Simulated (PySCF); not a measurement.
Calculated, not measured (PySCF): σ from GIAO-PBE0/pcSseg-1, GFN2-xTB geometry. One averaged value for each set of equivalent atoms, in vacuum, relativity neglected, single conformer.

References, each an isolated molecule treated in the same way: 1H, 13C against TMS. Shifts are as computed. Against solution values, carbons near 30 ppm lie about +3 ppm off and those near 130 ppm about +5 ppm. Of 1211 compounds with measured shifts, 218 miss one by over three times the rms of a fit or turn the order of signals round; such compounds aren't used in these exercises.

**Question.** Order these molecules by the shift of their most deshielded carbon, lowest δ first.
A. FCc1cccc2c1C=C[SiH2]2
B. C=CCn1ncpc1F
C. C#CC1=C(C#C)CC1

**Answer.** C (142.1 ppm, fully substituted alkene carbon), A (154.0 ppm, alkene CH), B (199.6 ppm, aromatic carbon bearing fluorine).

**Question.** Order these molecules by the shift of their most shielded carbon-bound hydrogen, lowest δ first.
A. FCc1cccc2c1C=C[SiH2]2
B. C#CC1=C(C#C)CC1
C. C=CCn1ncpc1F

**Answer.** B (2.60 ppm, hydrogen on an allylic sp3 CH2), C (4.92 ppm, hydrogen on an allylic sp3 CH2 bonded to N), A (6.13 ppm, hydrogen on an sp3 CH2 bonded to F, on an aromatic ring).

**Question.** How many 13C and 1H signals does each give (equivalence by symmetry and fast rotation, but not about amide C–N or C=N bonds)? `FCc1cccc2c1C=C[SiH2]2`, `C=C[Si@H]1[SiH2][Si@H](P)[SiH2]1`, `C#CC1=C(C#C)CC1`, `C=CCn1ncpc1F`

**Answer.** FCc1cccc2c1C=C[SiH2]2: 9 C, 7 H; C=C[Si@H]1[SiH2][Si@H](P)[SiH2]1: 2 C, 8 H; C#CC1=C(C#C)CC1: 4 C, 2 H; C=CCn1ncpc1F: 5 C, 5 H.

Cost: 4 timed runs behind this (PBE0/pcSseg-1 NMR shielding; inputs of 14 to 20 atoms) took 14 to 37 s of wall time each, on one thread of various AMD EPYC and Arm Neoverse processors (where recorded). Some hosts were shared, so the times are rough.
